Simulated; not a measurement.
`FCOC(F)(F)F` and `C[SiH2]OC(F)(F)F` differ in one atom or group.

PBE0-D4/def2-TZVP geometries, multiplicity 1. Each molecule was computed in one conformer, which needn't be the lowest.

| property | `FCOC(F)(F)F` |
| --- | --- |
| LUMO energy (PBE0/def2-TZVPP) / eV | 1.58 |
| size of the dipole moment (ωB97M-V/def2-TZVPP) / D | 2.03 |
| HOMO–LUMO gap (ωB97M-V/def2-TZVPP) / eV | 15.90 |
| HOMO–LUMO gap (PBE/def2-TZVPP) / eV | 9.20 |
| HOMO energy (PBE0/def2-TZVPP) / eV | -10.35 |
| HOMO energy (ωB97M-V/def2-TZVPP) / eV | -12.80 |

(1) What does the change do to each property? (Estimate.)

Answers

(1) The program gave:
```tsv
property	`C[SiH2]OC(F)(F)F`	shift
LUMO energy (PBE0/def2-TZVPP) / eV	0.38	-1.20
size of the dipole moment (ωB97M-V/def2-TZVPP) / D	2.64	0.61
HOMO–LUMO gap (ωB97M-V/def2-TZVPP) / eV	13.62	-2.28
HOMO–LUMO gap (PBE/def2-TZVPP) / eV	7.34	-1.86
HOMO energy (PBE0/def2-TZVPP) / eV	-9.31	1.04
HOMO energy (ωB97M-V/def2-TZVPP) / eV	-11.60	1.20
```

With PBE0 the HOMO rises by 1.04 eV and the LUMO falls by 1.20 eV, so the gap narrows by about 2.24 eV. PBE moves the HOMO by 0.67 eV and ωB97M-V by 1.20 eV. Dipoles are sizes alone; their direction can turn.

Positive LUMOs are unbound, so they and the gaps depend on the basis.

Wall times of runs on species here (9 to 12 atoms): PBE0-D4/def2-TZVPP single point (2 runs), 2.6 to 9.5 s each on 2 to 4 threads, plus one NVIDIA H100 GPU for one of the runs; PBE0-D4/def2-TZVP vibrational analysis, 2.3 min on 4 threads. The processor was Arm Neoverse V1 (where recorded). Some hosts and some GPUs were shared, so the times are rough. The program was a development build.
